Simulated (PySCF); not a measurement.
Ionisation energy of At⁶²⁺ by level of theory

At⁶²⁺ [Ar] 3d5 [3d3/2^4 3d5/2^1, M_J = 5/2] → At⁶³⁺ [Ar] 3d4 [3d3/2^4, M_J = 0], as a difference of total energies. Calculation: PySCF 2.14, in an even-tempered Gaussian basis (15 s from 20 bohr⁻², ratio 2.8; 13 p from 26 bohr⁻², ratio 2.8; 8 d from 26 bohr⁻², ratio 2.8; 3 f from 86 bohr⁻², ratio 3); the two-component X2C-1e Hamiltonian. Correlated levels: [Ne] frozen; the 72 highest virtual spinors dropped. "Screened" scales the spin-orbit matrix elements by Boettger's factors to mimic the two-electron term; Breit and QED terms are absent.

```json
{"method": "GHF (spin-free)", "ionisation energy (eV)": "6848.1"}
{"method": "GMP2 (spin-free)", "ionisation energy (eV)": "6848.0"}
{"method": "GHF (screened spin-orbit)", "ionisation energy (eV)": "6762.1"}
{"method": "GMP2 (screened spin-orbit)", "ionisation energy (eV)": "6761.9"}
```

Breit and QED terms and the two-electron picture change are absent.

The spin-free rows relax to the high-spin LS determinant and lack the spin-orbit shift.

The labels give the starting determinants; with spin-orbit coupling the two ends relaxed to ⟨J²⟩ = 8.75, ⟨L²⟩ = 6.99, ⟨S²⟩ = 2.66 and ⟨J²⟩ = 0.00, ⟨L²⟩ = 2.51, ⟨S²⟩ = 2.51.

For comparison: 6759 ± 15 eV (theoretical estimate listed by NIST; NIST Atomic Spectra Database, ionization energies).
